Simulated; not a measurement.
The first iterations of a band of H2N + H7N3Si (14 atoms, charge 0, multiplicity 2).

Computed with UKS B3LYP-D4/6-31G*.

- movable images: 7
- climbing image: yes
- spring: 5.0 eV/Å²
- optimiser: quadratic models (default)
- start path: through a guess of the saddle point
- force threshold: 0.03 eV/Å
- iteration limit: 60
- end points: relaxed

First end point:

```xyz
14
Properties=species:S:1:pos:R:3
Si -0.346 0.183 -0.045
H -0.855 0.282 1.362
N 1.364 0.322 0.142
H 1.767 -0.118 0.966
H 1.972 0.250 -0.665
N -0.758 1.394 -1.202
H -1.710 1.457 -1.539
H -0.316 2.302 -1.146
N -1.155 -1.235 -0.638
H -1.270 -2.021 -0.009
H -0.959 -1.558 -1.579
N 1.097 -0.551 3.045
H 0.358 -1.118 3.489
H 0.819 0.413 3.285
```

Last end point:

```xyz
14
Properties=species:S:1:pos:R:3
Si -0.224 0.149 -0.203
H -0.339 0.188 2.580
N 1.492 -0.052 -0.451
H 2.073 -0.390 0.307
H 1.964 0.686 -0.963
N -0.730 1.506 -1.177
H -1.526 1.343 -1.785
H -0.787 2.425 -0.753
N -1.010 -1.272 -0.840
H -1.870 -1.603 -0.419
H -0.408 -2.049 -1.091
N 0.115 -0.089 3.455
H 0.188 -1.105 3.418
H 1.070 0.263 3.389
```

| iteration | highest image above the first end (eV) | largest band force component (eV/Å) |
| --- | --- | --- |
| 1 | 2.320 | 11.751 |
| 2 | 0.839 | 3.077 |
| 3 | 0.501 | 1.966 |
| 4 | 0.409 | 3.641 |
| 5 | 0.326 | 0.870 |
| 6 | 0.358 | 1.374 |
| 7 | 0.230 | 0.308 |
| 8 | 0.224 | 1.874 |

**Question.** Does the band converge within its limit, and where does its top end?

**Answer.** It converged. It ended after 24 iterations with the highest image 0.274 eV above the first end. A vibrational analysis at the climbing image gives one clearly imaginary mode, 1104i cm⁻¹: a first-order saddle point.

Time of the run: 5.3 min on 4 threads of Arm Neoverse V2, on a shared host, peak memory 0.32 GiB.
